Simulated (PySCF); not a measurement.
Relativity neglected, no solvent model, rapidly exchanging positions averaged, one computed conformer. NMR shieldings at PBE0/pcSseg-1/GIAO; coordinates at the PBE0-D3(BJ)/def2-SVP level; PySCF 2.14.

Referencing at the same level of theory: ¹H and ¹³C against TMS. Carbons bonded to boron are broad in practice. Shifts are as computed. Against solution values, carbons near 30 ppm lie about +2 ppm off and those near 130 ppm about +5 ppm. Of 1313 compounds with measured shifts, 239 miss one by over three times the rms of a fit or turn the order of signals round; such compounds aren't used in these exercises. OH and NH positions are gas-phase values without hydrogen bonding to other molecules.

Q: Order these molecules by the shift of their most shielded carbon-bound hydrogen, lowest δ first.
A. C=[N][AlH2-][N+](C)(C)C
B. B/C=C/C=C
C. [SiH3]SC1CC1
D. S[SiH]1CCC1

A: C (0.53 ppm, hydrogen on a three-membered-ring carbon), D (1.34 ppm, hydrogen on an sp3 CH2 bonded to Si), A (2.46 ppm, hydrogen on a methyl carbon bonded to N), B (6.01 ppm, hydrogen on a terminal =CH2 carbon).

Q: Order these molecules by the shift of their most shielded carbon, lowest δ first.
A. [SiH3]SC1CC1
B. C=[N][AlH2-][N+](C)(C)C
C. B[C@H]1C=CC1
D. B/C=C/C=C
E. S[SiH]1CCC1

A: A (11.4 ppm, three-membered-ring carbon), E (19.3 ppm, sp3 CH2 in a ring), C (39.1 ppm, allylic sp3 CH2), B (46.0 ppm, methyl carbon bonded to N), D (138.7 ppm, terminal =CH2 carbon).

Q: How many ¹³C and ¹H signals does each give (equivalence by symmetry and fast rotation, but not about amide C–N or C=N bonds)? `C=[N][AlH2-][N+](C)(C)C`, `B[C@H]1C=CC1`, `S[SiH]1CCC1`, `B/C=C/C=C`, `[SiH3]SC1CC1`

A: C=[N][AlH2-][N+](C)(C)C: 2 C, 4 H; B[C@H]1C=CC1: 4 C, 6 H; S[SiH]1CCC1: 2 C, 6 H; B/C=C/C=C: 4 C, 6 H; [SiH3]SC1CC1: 2 C, 4 H.

Run times: 5 timed runs behind this (PBE0/pcSseg-1 NMR shielding; inputs of 12 to 20 atoms) took 5.1 to 57 s of wall time each (median 11 s), on one thread of AMD EPYC 7R43 or Arm Neoverse N1 (where recorded). Some hosts were shared with other jobs, which can slow a run.
